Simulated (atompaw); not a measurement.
# Plane-wave convergence, PAW (atompaw) potential for Tm

atompaw 4.2.0.5 input, output lines left out:

```
Tm 69
GGA-PBE scalarrelativistic loggrid 2001 logderivrange -6 5 276
6 6 5 4 0 0
6 0 1.5
6 1 0.5
5 2 0
4 3 13
0 0 0
c
c
c
c
v
v
c
c
c
v
v
c
c
v
c
2
3.00 3.00 2.15 1.80
n
n
y
0.25
n
custom rrkj gramschmidtortho besselshape
bessel
1.35
3.00
1.95
3.00
3.00
3.00
```

The pseudo-atom Hamiltonian at the reference potential is diagonalised in spherical Bessel functions j_l(qr) that vanish at 20 bohr, with q² up to the cutoff. All-electron valence levels (Ry): 5s -3.9838, 6s -0.3188, 5p -2.0375, 6p -0.1086, 5d -0.0985.

Task: How do the lowest levels (Ry) of each channel move with the cutoff, and are there ghosts?

Result:

| cutoff (Ry) | s #1 | s #2 | s #3 | p #1 | p #2 | p #3 | d #1 | d #2 | f #1 | Σ f·Δε (mRy) |
| --- | --- | --- | --- | --- | --- | --- | --- | --- | --- | --- |
| 8 | -3.9104 | -0.3188 | -0.0190 | -1.4821 | -0.1085 | 0.0290 | -0.0904 | 0.0381 | 0.0790 | 3479.1 |
| 12 | -3.9778 | -0.3188 | -0.0190 | -1.9601 | -0.1085 | 0.0289 | -0.0984 | 0.0367 | 0.0790 | 476.6 |
| 18 | -3.9825 | -0.3188 | -0.0190 | -2.0343 | -0.1085 | 0.0289 | -0.0985 | 0.0367 | 0.0790 | 22.0 |
| 30 | -3.9829 | -0.3188 | -0.0190 | -2.0372 | -0.1085 | 0.0289 | -0.0985 | 0.0367 | 0.0790 | 3.6 |
| 40 | -3.9835 | -0.3188 | -0.0190 | -2.0375 | -0.1085 | 0.0289 | -0.0985 | 0.0367 | 0.0790 | 0.9 |
| 50 | -3.9836 | -0.3188 | -0.0190 | -2.0375 | -0.1085 | 0.0289 | -0.0985 | 0.0367 | 0.0790 | 0.6 |
| 400 | -3.9838 | -0.3188 | -0.0190 | -2.0375 | -0.1085 | 0.0289 | -0.0985 | 0.0367 | 0.0790 | 0.0 |

Result: no extra level below or beside the all-electron valence levels (s, p, d, f tested); 10 mRy is reached at 21 Ry and 1 mRy at 40 Ry.

Cost: the atompaw run behind this took 59 s of wall time on one thread (processor not recorded).
